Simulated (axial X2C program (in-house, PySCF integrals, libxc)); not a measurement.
# What spin–orbit coupling does to LvO⁻

Computed with an in-house all-electron X2C program for linear molecules (integrals from PySCF). Spin-free means the one-electron spin-free X2C Hamiltonian; two-component (2c) means X2C with spin–orbit coupling and atomic mean-field two-electron Coulomb and Gaunt terms, so the difference of the two also holds small scalar two-electron terms. Basis: Lv dyall-acv3z [15s17p12d9f1g], O dyall-av3z [7s6p3d2f] (cores contracted in-house); Gaussian nuclei, density fitting, unrestricted open shells. Masses: Lv 293 u (mass number), O 15.995 u.

Spin-free state: M_S = 1/2, Λ = 1 (beyond evenly filled blocks: π+α, π+β, π-α); fragments Lv- + O.

```tsv
level	Re (Å)	ωe (cm⁻¹)	μ (D)
PBE0	2.103	578.1	-4.43
LDA	2.100	586.2	-4.16
```

Dipoles are positive if O is the positive end and refer to the centre of mass.

(1) Within this multiplet, which Ω should lie lowest by the rule for regular and inverted multiplets?

Two-component determinant lowest at the distance of the search:

Ω = 3/2 (⟨Sz⟩ = 0.56, ⟨Lz⟩ = 0.94 at PBE0); fragments Lv + O-.

```json
{"level": "PBE0", "Re (Å)": "2.197", "ωe (cm⁻¹)": "482.0", "μ (D)": "-6.50"}
{"level": "LDA", "Re (Å)": "2.192", "ωe (cm⁻¹)": "491.9", "μ (D)": "-5.96"}
```

(2) From the two tables, how do the constants change at the PBE0 level (2c against spin-free)?

One determinant describes the state; a PBE0 search over occupations chose it and may have missed a lower one. De is not given where an atomic determinant may have missed its ground term or J level, or where the truncated virtual space spoils (T). Density functionals use the spin component along the axis (collinear). Without a current term, density functionals place determinants with orbital angular momentum somewhat too high. The highest occupied level of some functionals is positive through self-interaction error; at Hartree–Fock it is bound. The stretched end of a curve changes character and is left out.

Results:

(1) The open π shell holds three electrons, one hole, so the multiplet is inverted: Ω = Λ + 1/2 = 3/2. The PBE0 2c search agrees.

(2) At the PBE0 level Re rises by 0.094 Å and ωe drops by 96.1 cm⁻¹.

Cost: 4 timed runs behind this (inputs of 2 atoms) needed 5.6 to 40 s of wall time each, on one thread of Arm Neoverse V1. The hosts were shared, so the times are rough.
